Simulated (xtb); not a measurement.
xtb input (GFN2-xTB):

```bash
xtb mol.xyz --gfn 2 --sp --chrg 0 --uhf 1
```
mol.xyz:
```
11

C      2.47773458     0.02852564     0.49533269
Si     1.01021578    -0.29693065    -0.62402306
O     -0.36728444     0.00476699     0.22807794
Si    -1.99802278     0.16940433     0.21054206
H      2.44338838     1.05765918     0.86473526
H      2.47725117    -0.64417995     1.35387348
H      3.41190641    -0.11160024    -0.05200485
H      1.04166017     0.61108020    -1.81251928
H     -2.63872944    -1.12101351    -0.13398450
H     -2.39971165     1.19017582    -0.78585565
H     -2.43459884     0.59395737     1.55786990
```

Output:

```
           -------------------------------------------------
          |                Calculation Setup                |
           -------------------------------------------------

           -------------------------------------------------
          |                 G F N 2 - x T B                 |
           -------------------------------------------------

        Reference                      10.1021/acs.jctc.8b01176
      * Hamiltonian:
        H0-scaling (s, p, d)           1.850000    2.230000    2.230000
        zeta-weighting                 0.500000
      * Dispersion:
        s8                             2.700000
        a1                             0.520000
        a2                             5.000000
        s9                             5.000000
      * Repulsion:
        kExp                           1.500000    1.000000
        rExp                           1.000000
      * Coulomb:
        alpha                          2.000000
        third order                    shell-resolved
        anisotropic                    true
        a3                             3.000000
        a5                             4.000000
        cn-shift                       1.200000
        cn-exp                         4.000000
        max-rad                        5.000000

          ...................................................
          :                      SETUP                      :
          :.................................................:
          :  # basis functions                  35          :
          :  # atomic orbitals                  33          :
          :  # shells                           17          :
          :  # electrons                        25          :
          :  max. iterations                   250          :
          :  Hamiltonian                  GFN2-xTB          :
          :  restarted?                      false          :
          :  GBSA solvation                  false          :
          :  PC potential                    false          :
          :  electronic temp.          300.0000000     K    :
          :  accuracy                    1.0000000          :
          :  -> integral cutoff          0.2500000E+02      :
          :  -> integral neglect         0.1000000E-07      :
          :  -> SCF convergence          0.1000000E-05 Eh   :
          :  -> wf. convergence          0.1000000E-03 e    :
          :  Broyden damping             0.4000000          :
          :  net charge                          0          :
          :  unpaired electrons                  1          :
          ...................................................

 iter      E             dE          RMSdq      gap      omega  full diag
   1    -13.3100339 -0.133100E+02  0.724E+00    2.75       0.0  T
   2    -13.3855353 -0.755014E-01  0.389E+00    2.20       1.0  T
   3    -13.3879673 -0.243205E-02  0.216E+00    2.79       1.0  T
   4    -13.3890948 -0.112751E-02  0.106E+00    2.67       1.0  T
   5    -13.3891610 -0.661996E-04  0.327E-01    2.76       1.0  T
   6    -13.3894013 -0.240232E-03  0.164E-01    2.67       1.0  T
   7    -13.3894194 -0.181262E-04  0.327E-02    2.68       1.0  T
   8    -13.3894200 -0.650945E-06  0.237E-02    2.68       1.3  T
   9    -13.3894203 -0.265503E-06  0.108E-02    2.68       2.8  T
  10    -13.3894205 -0.196894E-06  0.678E-03    2.68       4.4  T
  11    -13.3894206 -0.748180E-07  0.208E-03    2.68      14.5  T
  12    -13.3894206 -0.506910E-08  0.808E-04    2.68      37.3  T
  13    -13.3894206  0.208939E-08  0.956E-04    2.68      31.5  T

   *** convergence criteria satisfied after 13 iterations ***

         #    Occupation            Energy/Eh            Energy/eV
      -------------------------------------------------------------
         1        2.0000           -0.7552790             -20.5522
       ...           ...                  ...                  ...
         7        2.0000           -0.4734652             -12.8836
         8        2.0000           -0.4662185             -12.6865
         9        2.0000           -0.4642240             -12.6322
        10        2.0000           -0.4155114             -11.3066
        11        2.0000           -0.4141244             -11.2689
        12        2.0000           -0.4014218             -10.9232
        13        1.0000           -0.2806257              -7.6362 (HOMO)
        14                         -0.1822040              -4.9580 (LUMO)
        15                         -0.1628358              -4.4310
        16                         -0.1607690              -4.3747
        17                         -0.1404440              -3.8217
        18                         -0.1315570              -3.5798
       ...                                ...                  ...
        33                          0.8154697              22.1901
      -------------------------------------------------------------
                  HL-Gap            0.0984218 Eh            2.6782 eV
             Fermi-level           -0.2862193 Eh           -7.7884 eV

 SCC (total)                   0 d,  0 h,  0 min,  0.012 sec
 SCC setup                      ...        0 min,  0.000 sec (  0.770%)
 Dispersion                     ...        0 min,  0.000 sec (  0.460%)
 classical contributions        ...        0 min,  0.000 sec (  0.157%)
 integral evaluation            ...        0 min,  0.005 sec ( 43.011%)
 iterations                     ...        0 min,  0.004 sec ( 36.331%)
 molecular gradient             ...        0 min,  0.002 sec ( 18.294%)
 printout                       ...        0 min,  0.000 sec (  0.875%)

         :::::::::::::::::::::::::::::::::::::::::::::::::::::
         ::                     SUMMARY                     ::
         :::::::::::::::::::::::::::::::::::::::::::::::::::::
         :: total energy             -13.271033317494 Eh    ::
         :: gradient norm              0.027386440077 Eh/a0 ::
         :: HOMO-LUMO gap              2.678192593806 eV    ::
         ::.................................................::
         :: SCC energy               -13.389417226603 Eh    ::
         :: -> isotropic ES            0.043282813946 Eh    ::
         :: -> anisotropic ES          0.001086749849 Eh    ::
         :: -> anisotropic XC          0.003818583692 Eh    ::
         :: -> dispersion             -0.006661711773 Eh    ::
         :: repulsion energy           0.118383909110 Eh    ::
         :: add. restraining           0.000000000000 Eh    ::
         :: total charge              -0.000000000000 e     ::
         :::::::::::::::::::::::::::::::::::::::::::::::::::::

           -------------------------------------------------
          |                Property Printout                |
           -------------------------------------------------

    * Orbital Energies and Occupations

         #    Occupation            Energy/Eh            Energy/eV
      -------------------------------------------------------------
         1        2.0000           -0.7552790             -20.5522
         2        2.0000           -0.7147829             -19.4502
         3        2.0000           -0.5934185             -16.1477
         4        2.0000           -0.5520475             -15.0220
         5        2.0000           -0.4846975             -13.1893
         6        2.0000           -0.4803819             -13.0719
         7        2.0000           -0.4734652             -12.8836
         8        2.0000           -0.4662185             -12.6865
         9        2.0000           -0.4642240             -12.6322
        10        2.0000           -0.4155114             -11.3066
        11        2.0000           -0.4141244             -11.2689
        12        2.0000           -0.4014218             -10.9232
        13        1.0000           -0.2806257              -7.6362 (HOMO)
        14                         -0.1822040              -4.9580 (LUMO)
        15                         -0.1628358              -4.4310
        16                         -0.1607690              -4.3747
        17                         -0.1404440              -3.8217
        18                         -0.1315570              -3.5798
        19                         -0.0936438              -2.5482
        20                         -0.0481990              -1.3116
        21                         -0.0408648              -1.1120
        22                          0.0442896               1.2052
        23                          0.0527338               1.4350
        24                          0.1792591               4.8779
       ...                                ...                  ...
        33                          0.8154697              22.1901
      -------------------------------------------------------------
                  HL-Gap            0.0984218 Eh            2.6782 eV
             Fermi-level           -0.2862193 Eh           -7.7884 eV

     #   Z          covCN         q      C6AA      α(0)
     1   6 C        3.651    -0.183    24.458     7.103
     2  14 Si       2.625     0.433   178.161    29.306
     3   8 O        1.538    -0.447    21.859     6.307
     4  14 Si       3.579     0.515    98.063    19.040
     5   1 H        0.924     0.030     2.588     2.516
     6   1 H        0.924     0.036     2.505     2.475
     7   1 H        0.924     0.016     2.793     2.613
     8   1 H        0.908    -0.076     4.806     3.430
     9   1 H        0.913    -0.111     5.966     3.821
    10   1 H        0.913    -0.112     6.019     3.837
    11   1 H        0.914    -0.100     5.574     3.693

 Mol. C6AA /au·bohr⁶  :       2166.859477
 Mol. C8AA /au·bohr⁸  :      84291.295949
 Mol. α(0) /au        :         84.140351

Wiberg/Mayer (AO) data.
largest (>0.10) Wiberg bond orders for each atom

 ---------------------------------------------------------------------------
     #   Z sym  total        # sym  WBO       # sym  WBO       # sym  WBO
 ---------------------------------------------------------------------------
     1   6 C    3.981 --     7 H    0.999     6 H    0.988     5 H    0.983
                             2 Si   0.903
     2  14 Si   2.931 --     3 O    1.065     1 C    0.903     8 H    0.881
     3   8 O    2.340 --     4 Si   1.112     2 Si   1.065
     4  14 Si   3.837 --     3 O    1.112    11 H    0.890    10 H    0.889
                             9 H    0.888
     5   1 H    0.999 --     1 C    0.983
     6   1 H    0.999 --     1 C    0.988
     7   1 H    0.999 --     1 C    0.999
     8   1 H    0.992 --     2 Si   0.881
     9   1 H    0.988 --     4 Si   0.888
    10   1 H    0.987 --     4 Si   0.889
    11   1 H    0.990 --     4 Si   0.890
 ---------------------------------------------------------------------------

Topologies differ in total number of bonds
Writing topology from bond orders to xtbtopo.mol

molecular dipole:
                 x           y           z       tot (Debye)
 q only:        0.116      -0.297      -0.370
   full:        0.240       0.084      -0.043       0.656
molecular quadrupole (traceless):
                xx          xy          yy          xz          yz          zz
 q only:        0.391      -1.143       0.054      -1.198       0.921      -0.445
  q+dip:       -0.900       0.377       0.806       0.342      -0.649       0.094
   full:        1.420       0.267      -0.526       0.084      -0.296      -0.894

           -------------------------------------------------
          | TOTAL ENERGY              -13.271033317494 Eh   |
          | GRADIENT NORM               0.027386440077 Eh/α |
          | HOMO-LUMO GAP               2.678192593806 eV   |
           -------------------------------------------------

------------------------------------------------------------------------
Note: The following floating-point exceptions are signalling: IEEE_UNDERFLOW_FLAG IEEE_DENORMAL
normal termination of xtb
------------------------------------------------------------------------
 total:
 SCF:
```
